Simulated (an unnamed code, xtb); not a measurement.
**Isomers of C3H5BrF+ in order of energy**

6 gas-phase structures of C3H5BrF+, found in a search over its isomers (lower ones may exist). Each was relaxed with GFN2-xTB; where two conformers were screened, the lower at r2SCAN-D4/def2-SVP//GFN2-xTB is listed:

A. `CC[C+](F)Br`, a singlet
B. `C[C+](F)CBr`, a singlet
C. a singlet given by its coordinates
D. `C[C+](Br)CF`, a singlet
E. a singlet given by its coordinates
F. `FCC[CH+]Br`, a singlet

E (Å):

| atom | x (Å) | y (Å) | z (Å) |
| --- | --- | --- | --- |
| C | -1.0589 | 0.0783 | -1.6746 |
| C | -1.0842 | 0.9769 | -0.5200 |
| C | -0.8574 | 0.6112 | 0.8589 |
| Br | 0.8773 | 0.5275 | -1.9058 |
| F | -1.3943 | 2.2082 | -0.7596 |
| H | -1.6119 | 0.4094 | -2.5540 |
| H | -1.1582 | -0.9853 | -1.4692 |
| H | -0.4345 | -0.3836 | 0.9759 |
| H | -1.8321 | 0.6390 | 1.3723 |
| H | -0.2597 | 1.3625 | 1.3861 |

Close contacts (Å): C1–C2 1.46, C1–Br4 2.00, C2–C3 1.44, C2–Br4 2.44, C2–F5 1.29, C1–H6 1.09, C1–H7 1.09, C3–H8 1.09, C3–H9 1.10, C3–H10 1.10.

C (Å):

```json
{"atom": "C", "x (Å)": "-1.2899", "y (Å)": "-1.5291", "z (Å)": "-0.9691"}
{"atom": "C", "x (Å)": "-1.9225", "y (Å)": "-0.4247", "z (Å)": "-1.7053"}
{"atom": "C", "x (Å)": "-2.0513", "y (Å)": "0.9287", "z (Å)": "-1.1523"}
{"atom": "Br", "x (Å)": "-0.5773", "y (Å)": "0.9340", "z (Å)": "-2.6001"}
{"atom": "F", "x (Å)": "-3.0574", "y (Å)": "1.6712", "z (Å)": "-1.5010"}
{"atom": "H", "x (Å)": "-0.8261", "y (Å)": "-2.2503", "z (Å)": "-1.6419"}
{"atom": "H", "x (Å)": "-2.0923", "y (Å)": "-2.0644", "z (Å)": "-0.4497"}
{"atom": "H", "x (Å)": "-0.5633", "y (Å)": "-1.1962", "z (Å)": "-0.2296"}
{"atom": "H", "x (Å)": "-2.6415", "y (Å)": "-0.6875", "z (Å)": "-2.4822"}
{"atom": "H", "x (Å)": "-1.6190", "y (Å)": "1.2103", "z (Å)": "-0.1888"}
```

Close contacts (Å): C1–C2 1.47, C2–C3 1.47, C2–Br4 2.11, C3–Br4 2.07, C3–F5 1.30, C1–H6 1.09, C1–H7 1.10, C1–H8 1.09, C2–H9 1.09, C3–H10 1.09.

Q: Make a reasoned guess at their ranking by r2SCAN-D4/def2-SVP//GFN2-xTB single-point energy.

A: Calculated order at r2SCAN-D4/def2-SVP//GFN2-xTB: E (0.000), B (0.182), A (0.220), D (0.321), C (0.334), F (0.839) eV. Less than 1 kcal/mol parts B and A; D and C, so the order within those pairs means little.

Energies above the lowest of each column, in eV; the last columns are at r2SCAN-D4/def2-SVP geometries and were run for some of them only (a dash: not run or not comparable):

| structure | GFN2-xTB | HF/STO-3G | r2SCAN-D4/def2-SVP//GFN2-xTB | r2SCAN-D4/def2-SVP | CCSD(T)/def2-SVP + ΔMP2/def2-TZVPP |
| --- | --- | --- | --- | --- | --- |
| E | 0.000 | 0.113 | 0.000 | 0.000 | 0.000 |
| B | 0.080 | 0.386 | 0.182 | 0.164 | 0.266 |
| A | 0.308 | 0.000 | 0.220 | 0.182 | 0.235 |
| D | 0.006 | 0.732 | 0.321 | 0.307 | – |
| C | 0.328 | 0.425 | 0.334 | 0.329 | – |
| F | 0.559 | 1.102 | 0.839 | – | – |

CCSD(T)/def2-SVP + ΔMP2/def2-TZVPP puts E lowest of those it was run on; HF/STO-3G picks A. CCSD(T)/def2-SVP + ΔMP2/def2-TZVPP orders those it was run on as E (0.000), A (0.235), B (0.266) eV. Less than 1 kcal/mol parts A and B, so the order within that pair means little. Some further structures that were screened fall inside this span and aren't listed. Flexible structures stand in one conformer each, not always the lowest. Frequencies (r2SCAN-D4/def2-SVP) were run for A, B, E alone. ΔMP2 is the change of the MP2 energy from the smaller to the larger basis.

Over these structures GFN2-xTB departs from r2SCAN-D4/def2-SVP//GFN2-xTB by 0.130 eV on average once a common shift is removed. The r2SCAN-D4/def2-SVP//GFN2-xTB energy: about 1.3 s on a shared host (unnamed code, xtb 6.7.1).

Hardware used for the timed runs behind this: 2 threads of Intel Xeon 6975P-C (Granite Rapids). The machines were shared, and the unnamed code was a development build.
